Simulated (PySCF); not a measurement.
Species: C7H7NS (charge +1 and doublet state).
Numbering: `[S:1]=[CH:2][CH2:3][C:4]1=[CH:5][CH:6]=[N:7][CH:8][CH+:9]1` (hydrogens: H10 on C2; H11, H12 on C3; H13 on C5; H14 on C6; H15 on C8; H16 on C9)

Cartesian coordinates in Å at the GFN2-xTB level; atoms count from 1:
```xyz
16
C7H7NS angstrom
S      3.840    0.345    0.614
C      2.413   -0.343    0.320
C      1.470    0.126   -0.728
C      0.033    0.085   -0.263
C     -0.697    1.262   -0.156
C     -2.023    1.180    0.260
N     -2.556    0.025    0.548
C     -1.912   -1.107    0.449
C     -0.581   -1.124    0.047
H      2.107   -1.210    0.898
H      1.572   -0.559   -1.581
H      1.742    1.125   -1.073
H     -0.267    2.225   -0.383
H     -2.641    2.059    0.370
H     -2.450   -2.012    0.695
H     -0.059   -2.066   -0.027
```

The hyperfine couplings belong to this conformer and change with its torsions.

Computed with UKS B3LYP, pcH-1 on C H N S, non-relativistic, mean-field spin-orbit, GIAO (PySCF). Geometry: GFN2-xTB, one conformer, isolated ion. Couplings are sensitive to structure, and on GFN2-xTB geometries they can be far from those on DFT ones, by a factor of two or more for some ions and for spin on atoms past the first row. The SCF solution wasn't tested for stability.

Question: Predict the first-order ENDOR lines of N7, H10, H14/H15, H13/H16 and H11/H12 under fast tumbling at B = 3357.1 mT (W band).

Answer: For S = 1/2 in fast tumbling each set of equivalent nuclei gives two lines, ν± = |νn ± a/2| to first order, with νn = g_N μN B/h and μN/h = 7.62259 MHz/T.

```csv
nuclei,isotope,g_N,νn (MHz),a_iso (MHz),lower line (MHz),upper line (MHz)
N7,14N,0.4038,10.33,68.00,23.67,44.33
H10,1H,5.5857,142.94,70.96,107.46,178.42
H14/H15,1H,5.5857,142.94,42.71,121.58,164.29
H13/H16,1H,5.5857,142.94,13.35,136.26,149.61
H11/H12,1H,5.5857,142.94,-5.85,140.01,145.86
```

Question: Which pairs are centred on the nuclear Larmor frequency, and which on half the coupling?

Answer: Centred on νn, since |a| < 2νn: H10, H14/H15, H13/H16 and H11/H12. Centred on |a|/2 and split by 2νn: N7.

Question: At what field would the lower line of H10 fall to zero frequency?

Answer: Where νn = |a|/2, that is B = 35.48 MHz/(5.5857 × 7.62259 MHz/T) = 833 mT, as far as first order holds there.

Means are taken over nuclei equivalent by connectivity, which assumes that they swap fast.

The Mulliken spin populations are largest on S1 (+0.59), N7 (+0.34) and C2 (-0.07). The positive populations add up to 1.12 and the negative ones to -0.12, together 2S = 1.

The SMILES draws the unpaired electron on C8; the largest computed Mulliken spin population is on S1 (0.59 against -0.01).

The PySCF run behind this (16 atoms in its input) needed 4.8 min of wall time on one thread of Intel Xeon at 2.5 GHz, with a peak memory of 1 GiB. The host was shared, so the time is rough.
